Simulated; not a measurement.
Coupled-cluster diagnostics for Ga(AsMe3)H3 (C₃H₁₂AsGa).

Geometry of the singlet (r2SCAN-D4/def2-SVP):

| atom | x (Å) | y (Å) | z (Å) |
| --- | --- | --- | --- |
| Ga1 | 2.221 | 0.737 | 1.103 |
| As2 | 0.043 | 0.016 | 0.025 |
| C3 | -1.215 | -0.943 | 1.159 |
| C4 | -1.077 | 1.434 | -0.699 |
| C5 | 0.198 | -1.184 | -1.499 |
| H6 | -2.124 | -1.214 | 0.600 |
| H7 | -1.483 | -0.307 | 2.015 |
| H8 | -0.731 | -1.854 | 1.540 |
| H9 | -1.343 | 2.128 | 0.111 |
| H10 | -0.506 | 1.987 | -1.459 |
| H11 | -1.992 | 1.023 | -1.150 |
| H12 | 0.798 | -0.695 | -2.280 |
| H13 | 0.719 | -2.099 | -1.182 |
| H14 | -0.793 | -1.443 | -1.901 |
| H15 | 2.776 | -0.685 | 1.501 |
| H16 | 1.631 | 1.642 | 2.252 |
| H17 | 2.877 | 1.459 | -0.136 |

Correlated methods freeze 21 core orbitals; core or outer-core shells of Ga, As are correlated, in sets that lack core-valence functions.

(1) Estimate the CCSD(T) correlation energy, the shares of MP2 and (T), T1 and the reference's ⟨S²⟩ for: charge 0, singlet, own geometry in def2-SVP; and the rough time on 2 threads of AMD EPYC 7R13 on a shared host and a share (18 GiB) of an NVIDIA H100 80GB HBM3.

Answers

(1) 
```json
{"state": "charge 0, singlet, own geometry", "basis": "def2-SVP", "correlation (eV)": "-27.275", "MP2 share (%)": "91.5", "(T) share (%)": "2.9", "T1": "0.010", "⟨S²⟩ (pure)": "0.00 (0.00)", "wall time": "9.5 s"}
```
Customary marks for T1 are 0.02 (closed shells), 0.045 (open shells) and about 0.05 (3d metals). T1 stays under 0.02 throughout.
